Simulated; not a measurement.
The mean radii <r> (bohr) of the occupied orbitals of an atom or ion are listed with their occupations. Calculated with a radial shooting solver on a logarithmic mesh with Libxc functionals: Dirac Kohn-Sham, PBE, spin-unpolarised, spherical densities, finite nucleus; Fermi nuclear charge, rms radius of each element as measured or else 0.836 A^(1/3) + 0.57 fm.

orbital  occ.      <r>
1s1/2       2  0.01554
2s1/2       2  0.06468
2p1/2       2  0.05291
2p3/2       4  0.06208
3s1/2       2   0.1681
3p1/2       2   0.1587
3p3/2       4   0.1754
3d3/2       4   0.1521
3d5/2       6   0.1571
4s1/2       2   0.3700
4p1/2       2   0.3704
4p3/2       4   0.4052
4d3/2       4   0.4079
4d5/2       6   0.4189
4f5/2       6   0.4261
5s1/2       2   0.8103
4f7/2       8   0.4321
5p1/2       2   0.8593
5p3/2       4   0.9464
5d3/2       4    1.148
5d5/2       6    1.187
6s1/2       1    2.008
6p1/2       2    2.385
6p3/2       2    2.685

Name the element and its charge. Open shells, if any, fill j = l - 1/2 first.

Answer. Z = 84, polonium, charge +1: Po+ in [Xe] 4f14 5d10 6s1 6p4. The 1s radius gives Z: for a bare nucleus <r> = (2 gamma + 1)/(2Z) with gamma = sqrt(1 - (Z/c)^2), 0.01536 bohr for Z = 84, and screening makes it slightly larger (0.01554 here). The occupations add up to 83, and the charge is Z minus that.

The calculation behind this took 0.19 s on one thread (processor not recorded).
